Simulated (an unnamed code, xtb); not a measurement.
Final energies of 1,3,5-trisilacyclohexane (drawn as C1[SiH2]C[SiH2]C[SiH2]1), multiplicity 1 in kcal/mol relative to the start "every atom displaced at random, sigma 0.10 A", each level at its own relaxed geometry (xtb for GFN2-xTB, else the unnamed code in def2-SVP; the unnamed code runs restricted). These are local relaxations, not a global search.

PBE started from a stationary point reached with GFN2-xTB; PBE0 started from a stationary point reached with GFN2-xTB, and so inherits that basin.

The structure taken as zero, at PBE0/def2-SVP:

```xyz
18

C     -1.5501    -0.9206     0.1334
Si    -1.5369     0.8168    -0.6015
C      0.1490     1.1681    -1.3716
Si     1.5973     0.8954    -0.1940
C      1.5079    -0.8437     0.5314
Si    -0.1442    -1.2454     1.3486
H     -1.4776    -1.6519    -0.6916
H     -2.5174    -1.1022     0.6323
H     -2.6210     0.9601    -1.6265
H     -1.8019     1.8146     0.4842
H      0.2794     0.5082    -2.2481
H      0.1723     2.2043    -1.7502
H      2.8990     1.0983    -0.9090
H      1.5268     1.8983     0.9167
H      2.3232    -0.9801     1.2624
H      1.6854    -1.5726    -0.2797
H     -0.3231    -0.3755     2.5553
H     -0.1681    -2.6720     1.8080
```
Charge 0, spin multiplicity 1.

```
start                                                      ends at PBE0 as  GFN2-xTB   PBE  PBE0
--------------------------------------------  ----------------------------  --------  ----  ----
every atom displaced at random, sigma 0.10 A              same bonds (C3v)       0.0   0.0   0.0
positions of C5 and Si6 exchanged             C1C[SiH2][SiH2]C[SiH2]1 (C1)       5.0  12.4  13.9
```
